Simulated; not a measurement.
Values are calculated unless marked as measured or tabulated.
Ionisation of the curium ion Cm+, [Rn] 5f7 7s2, to Cm2+, [Rn] 5f8, under several functionals. Scalar-relativistic Kohn-Sham, spin-polarised, spherical densities, finite nucleus; open shells are filled with parallel spins first (spin-orbit coupling, left out, can overturn this in heavy ions); a radial shooting solver on a logarithmic mesh with Libxc functionals.

functional                                      E(Cm+) (hartree)  Exc (hartree)  IE (eV)  -e(HOMO) (eV)  <r> HOMO (bohr)  IE error (eV)
MS2 meta-GGA                                         -31198.7995      -507.7491   11.866         10.220            3.572         -0.534
PBEsol                                               -31191.9166      -502.4036   11.832         10.267            3.526         -0.568
AM05                                                 -31184.9013      -495.4905   11.713         10.217            3.528         -0.687
PBE                                                  -31199.3071      -509.7330   11.972         10.203            3.543         -0.428
B86b exchange with PBE correlation                   -31201.1783      -511.5889   11.985         10.232            3.538         -0.415
XLYP                                                 -31202.0619      -512.4321   12.314         10.193            3.539         -0.086
LDA (Slater exchange, Perdew-Wang correlation)       -31184.1114      -494.6774   12.133         10.482            3.508         -0.267
r2SCAN                                               -31203.0582      -510.0952   12.231         10.181            3.614         -0.169
PW91                                                 -31201.7118      -512.1192   11.982         10.266            3.536         -0.418
SOGGA                                                -31191.1601      -501.6433   11.717         10.141            3.535         -0.683

NIST Atomic Spectra Database: 12.4 eV (semi-empirical). Closest: XLYP. The Delta-SCF values span 0.60 eV, the total energies 18.95 hartree. The highest occupied level is 7s. Open shells are spherical and high-spin; term and fine-structure splittings are not resolved. Spin-orbit splitting is averaged out at the scalar-relativistic level.

Timing: 20 timed runs behind this took 0.34 to 0.65 s of wall time each (median 0.39 s), on one thread (processor not recorded).
